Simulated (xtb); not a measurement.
xtb input (GFN2-xTB):

```bash
xtb mol.xyz --gfn 2 --sp --chrg -1 --uhf 0
```
mol.xyz:
```
17

C      2.50816554    -0.19319897     0.04710574
C      1.13015895    -0.77633961    -0.17599021
C      0.06625295     0.04601979    -0.26577777
C      0.03361950     1.57137540    -0.19857788
C     -1.31964331    -0.55133792    -0.44511142
C     -2.17956736    -0.52491130     0.82789127
H      2.93153336    -0.58700177     0.98177660
H      3.19548690    -0.53497966    -0.73929011
H      2.62192210     0.91625286     0.09952466
H     -0.41336947     2.00747596    -1.10620179
H      1.03140349     2.00055135    -0.08887362
H     -0.57021395     1.94828076     0.64034001
H     -1.87478179    -0.03162790    -1.24630142
H     -1.18096594    -1.58928177    -0.75652625
H     -2.32884773     0.49585476     1.19301185
H     -1.67410883    -1.08904923     1.61624367
H     -3.17197554    -0.96611977     0.66905782
```

Output:

```
           -------------------------------------------------
          |                Calculation Setup                |
           -------------------------------------------------

           -------------------------------------------------
          |                 G F N 2 - x T B                 |
           -------------------------------------------------

        Reference                      10.1021/acs.jctc.8b01176
      * Hamiltonian:
        H0-scaling (s, p, d)           1.850000    2.230000    2.230000
        zeta-weighting                 0.500000
      * Dispersion:
        s8                             2.700000
        a1                             0.520000
        a2                             5.000000
        s9                             5.000000
      * Repulsion:
        kExp                           1.500000    1.000000
        rExp                           1.000000
      * Coulomb:
        alpha                          2.000000
        third order                    shell-resolved
        anisotropic                    true
        a3                             3.000000
        a5                             4.000000
        cn-shift                       1.200000
        cn-exp                         4.000000
        max-rad                        5.000000

          ...................................................
          :                      SETUP                      :
          :.................................................:
          :  # basis functions                  35          :
          :  # atomic orbitals                  35          :
          :  # shells                           23          :
          :  # electrons                        36          :
          :  max. iterations                   250          :
          :  Hamiltonian                  GFN2-xTB          :
          :  restarted?                      false          :
          :  GBSA solvation                  false          :
          :  PC potential                    false          :
          :  electronic temp.          300.0000000     K    :
          :  accuracy                    1.0000000          :
          :  -> integral cutoff          0.2500000E+02      :
          :  -> integral neglect         0.1000000E-07      :
          :  -> SCF convergence          0.1000000E-05 Eh   :
          :  -> wf. convergence          0.1000000E-03 e    :
          :  Broyden damping             0.4000000          :
          :  net charge                         -1          :
          :  unpaired electrons                  0          :
          ...................................................

 iter      E             dE          RMSdq      gap      omega  full diag
   1    -18.6737450 -0.186737E+02  0.386E+00    3.85       0.0  T
   2    -18.7687834 -0.950384E-01  0.276E+00    3.37       1.0  T
   3    -18.7907942 -0.220108E-01  0.139E+00    3.74       1.0  T
   4    -18.7901715  0.622753E-03  0.818E-01    3.58       1.0  T
   5    -18.7943223 -0.415080E-02  0.887E-02    3.72       1.0  T
   6    -18.7943380 -0.156951E-04  0.590E-02    3.71       1.0  T
   7    -18.7943535 -0.154844E-04  0.133E-02    3.72       1.8  T
   8    -18.7943536 -0.182645E-06  0.356E-03    3.72       6.8  T
   9    -18.7943536  0.161723E-07  0.260E-03    3.72       9.3  T
  10    -18.7943536 -0.268335E-07  0.252E-04    3.72      96.2  T
  11    -18.7943536 -0.185675E-09  0.113E-04    3.72     215.3  T

   *** convergence criteria satisfied after 11 iterations ***

         #    Occupation            Energy/Eh            Energy/eV
      -------------------------------------------------------------
         1        2.0000           -0.4392881             -11.9536
       ...           ...                  ...                  ...
        12        2.0000           -0.2693076              -7.3282
        13        2.0000           -0.2678935              -7.2898
        14        2.0000           -0.2541520              -6.9158
        15        2.0000           -0.2301969              -6.2640
        16        2.0000           -0.1902952              -5.1782
        17        2.0000           -0.1117739              -3.0415
        18        2.0000           -0.0607620              -1.6534 (HOMO)
        19                          0.0760068               2.0683 (LUMO)
        20                          0.2755526               7.4982
        21                          0.2865975               7.7987
        22                          0.3027074               8.2371
        23                          0.3133340               8.5263
       ...                                ...                  ...
        35                          0.8525009              23.1977
      -------------------------------------------------------------
                  HL-Gap            0.1367688 Eh            3.7217 eV
             Fermi-level            0.0076224 Eh            0.2074 eV

 SCC (total)                   0 d,  0 h,  0 min,  0.007 sec
 SCC setup                      ...        0 min,  0.000 sec (  1.334%)
 Dispersion                     ...        0 min,  0.000 sec (  1.289%)
 classical contributions        ...        0 min,  0.000 sec (  0.466%)
 integral evaluation            ...        0 min,  0.001 sec ( 13.387%)
 iterations                     ...        0 min,  0.003 sec ( 47.757%)
 molecular gradient             ...        0 min,  0.002 sec ( 34.417%)
 printout                       ...        0 min,  0.000 sec (  1.147%)

         :::::::::::::::::::::::::::::::::::::::::::::::::::::
         ::                     SUMMARY                     ::
         :::::::::::::::::::::::::::::::::::::::::::::::::::::
         :: total energy             -18.520381604999 Eh    ::
         :: gradient norm              0.023866886304 Eh/a0 ::
         :: HOMO-LUMO gap              3.721668834742 eV    ::
         ::.................................................::
         :: SCC energy               -18.794324362880 Eh    ::
         :: -> isotropic ES            0.119935284705 Eh    ::
         :: -> anisotropic ES          0.019112137289 Eh    ::
         :: -> anisotropic XC          0.009128694669 Eh    ::
         :: -> dispersion             -0.011576829375 Eh    ::
         :: repulsion energy           0.273942757881 Eh    ::
         :: add. restraining           0.000000000000 Eh    ::
         :: total charge              -1.000000000000 e     ::
         :::::::::::::::::::::::::::::::::::::::::::::::::::::

           -------------------------------------------------
          |                Property Printout                |
           -------------------------------------------------

    * Orbital Energies and Occupations

         #    Occupation            Energy/Eh            Energy/eV
      -------------------------------------------------------------
         1        2.0000           -0.4392881             -11.9536
       ...           ...                  ...                  ...
         6        2.0000           -0.3330407              -9.0625
         7        2.0000           -0.3242061              -8.8221
         8        2.0000           -0.2975993              -8.0981
         9        2.0000           -0.2896742              -7.8824
        10        2.0000           -0.2866896              -7.8012
        11        2.0000           -0.2809908              -7.6461
        12        2.0000           -0.2693076              -7.3282
        13        2.0000           -0.2678935              -7.2898
        14        2.0000           -0.2541520              -6.9158
        15        2.0000           -0.2301969              -6.2640
        16        2.0000           -0.1902952              -5.1782
        17        2.0000           -0.1117739              -3.0415
        18        2.0000           -0.0607620              -1.6534 (HOMO)
        19                          0.0760068               2.0683 (LUMO)
        20                          0.2755526               7.4982
        21                          0.2865975               7.7987
        22                          0.3027074               8.2371
        23                          0.3133340               8.5263
        24                          0.3218720               8.7586
        25                          0.3441298               9.3642
        26                          0.3515068               9.5650
        27                          0.3770822              10.2609
        28                          0.3817555              10.3881
        29                          0.3959685              10.7749
       ...                                ...                  ...
        35                          0.8525009              23.1977
      -------------------------------------------------------------
                  HL-Gap            0.1367688 Eh            3.7217 eV
             Fermi-level            0.0076224 Eh            0.2074 eV

     #   Z          covCN         q      C6AA      α(0)
     1   6 C        3.749    -0.036    21.288     6.580
     2   6 C        1.963    -0.345    41.978    10.463
     3   6 C        2.938    -0.081    30.025     8.987
     4   6 C        3.749    -0.066    21.826     6.663
     5   6 C        3.805    -0.045    21.381     6.583
     6   6 C        3.747    -0.076    22.016     6.693
     7   1 H        0.923    -0.053     4.155     3.188
     8   1 H        0.923    -0.054     4.193     3.202
     9   1 H        0.920    -0.078     4.865     3.449
    10   1 H        0.923    -0.050     4.095     3.164
    11   1 H        0.924    -0.022     3.479     2.917
    12   1 H        0.923    -0.048     4.033     3.141
    13   1 H        0.923    -0.036     3.758     3.032
    14   1 H        0.924     0.000     3.053     2.733
    15   1 H        0.924     0.001     3.043     2.728
    16   1 H        0.924     0.011     2.874     2.651
    17   1 H        0.924    -0.022     3.467     2.912

 Mol. C6AA /au·bohr⁶  :       2668.756904
 Mol. C8AA /au·bohr⁸  :      56459.346667
 Mol. α(0) /au        :         79.085395

Wiberg/Mayer (AO) data.
largest (>0.10) Wiberg bond orders for each atom

 ---------------------------------------------------------------------------
     #   Z sym  total        # sym  WBO       # sym  WBO       # sym  WBO
 ---------------------------------------------------------------------------
     1   6 C    3.943 --     2 C    1.002     8 H    0.978     7 H    0.978
                             9 H    0.950
     2   6 C    3.038 --     3 C    1.880     1 C    1.002
     3   6 C    3.877 --     2 C    1.880     5 C    0.983     4 C    0.957
     4   6 C    3.963 --    10 H    0.978    11 H    0.977    12 H    0.976
                             3 C    0.957
     5   6 C    3.971 --     6 C    0.999     3 C    0.983    14 H    0.979
                            13 H    0.972
     6   6 C    3.993 --     5 C    0.999    16 H    0.990    15 H    0.987
                            17 H    0.987
     7   1 H    0.997 --     1 C    0.978
     8   1 H    0.997 --     1 C    0.978
     9   1 H    0.994 --     1 C    0.950
    10   1 H    0.997 --     4 C    0.978
    11   1 H    0.999 --     4 C    0.977
    12   1 H    0.998 --     4 C    0.976
    13   1 H    0.999 --     5 C    0.972
    14   1 H    1.000 --     5 C    0.979
    15   1 H    1.000 --     6 C    0.987
    16   1 H    1.000 --     6 C    0.990
    17   1 H    0.999 --     6 C    0.987
 ---------------------------------------------------------------------------

Topologies differ in total number of bonds
Writing topology from bond orders to xtbtopo.mol

molecular dipole:
                 x           y           z       tot (Debye)
 q only:       -1.241      -0.014       0.202
   full:       -1.273       0.807       0.315       3.914
Note: The following floating-point exceptions are signalling: IEEE_UNDERFLOW_FLAG IEEE_DENORMAL
normal termination of xtb
molecular quadrupole (traceless):
                xx          xy          yy          xz          yz          zz
 q only:       -8.494       1.019       2.351       0.321       0.259       6.143
  q+dip:       -4.842       2.343       0.508       1.077      -0.340       4.334
   full:       -5.133       2.771      -0.154       0.791      -0.379       5.287

           -------------------------------------------------
          | TOTAL ENERGY              -18.520381604999 Eh   |
          | GRADIENT NORM               0.023866886304 Eh/α |
          | HOMO-LUMO GAP               3.721668834742 eV   |
           -------------------------------------------------

------------------------------------------------------------------------
------------------------------------------------------------------------
 total:
 SCF:
```

It need not be the lowest isomer of its formula. Whether it binds its extra electron was not tested at this geometry.
